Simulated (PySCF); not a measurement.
**Highest orbital energy against ionisation energy along the noble gases**

Calculated with PySCF 2.14, no spin-orbit coupling. Each cell gives −ε(HOMO) / ΔSCF in eV; NIST values include spin-orbit coupling, (s) semi-empirical, (t) theoretical.

| species | UHF | LDA | PBE | PBE0 | r2SCAN | NIST (lowest levels) |
| --- | --- | --- | --- | --- | --- | --- |
| He⁺ (aug-cc-pVDZ, non-relativistic) | 54.269 / 54.269 | 41.012 / 52.701 | 41.960 / 54.115 | 45.075 / 54.194 | 43.115 / 54.286 | 54.418 (t) |
| Ne⁺ (aug-cc-pVDZ, non-relativistic) | 42.121 / 39.321 | 31.307 / 41.516 | 31.293 / 41.219 | 34.277 / 41.077 | 32.110 / 41.210 | 40.963 |
| Ar⁺ (aug-cc-pV(D+d)Z, non-relativistic) | 27.591 / 26.397 | 21.582 / 27.845 | 21.532 / 27.621 | 23.322 / 27.631 | 21.985 / 27.700 | 27.630 |
| Kr⁺ (aug-cc-pVDZ-PP with ECP10MDF, ECP) | 24.153 / 23.246 | 19.083 / 24.553 | 18.962 / 24.265 | 20.530 / 24.315 | 19.401 / 24.410 | 24.360 |
| Xe⁺ (aug-cc-pVDZ-PP with ECP28MDF, ECP) | 20.818 / 20.109 | 16.715 / 21.387 | 16.552 / 21.078 | 17.886 / 21.126 | 16.911 / 21.147 | 20.975 (s) |
| Rn⁺ (aug-cc-pVDZ-PP with ECP60MDF, ECP) | 19.514 / 18.879 | 15.776 / 20.193 | 15.573 / 19.855 | 16.817 / 19.892 | 15.887 / 19.851 | 18.99 ± 0.06 (t) |

Question: How far is −ε(HOMO) from ΔSCF on average for each method, and why?

Answer: UHF 1.04 eV; LDA -7.12 eV; PBE -7.05 eV; PBE0 -5.05 eV; r2SCAN -6.53 eV. Hartree-Fock orbital energies lack relaxation and so exceed the ΔSCF value; semilocal functionals have convex E(N) from self-interaction, so their HOMO lies far too high; exact exchange moves hybrids part of the way back.

Timing: 11 of the runs behind this (PySCF) needed 0.06 to 0.77 s of wall time each (median 0.22 s), on one thread of various Arm Neoverse processors. The hosts were shared with other jobs, which can slow a run. Work shared with other runs, such as the integrals, isn't counted.
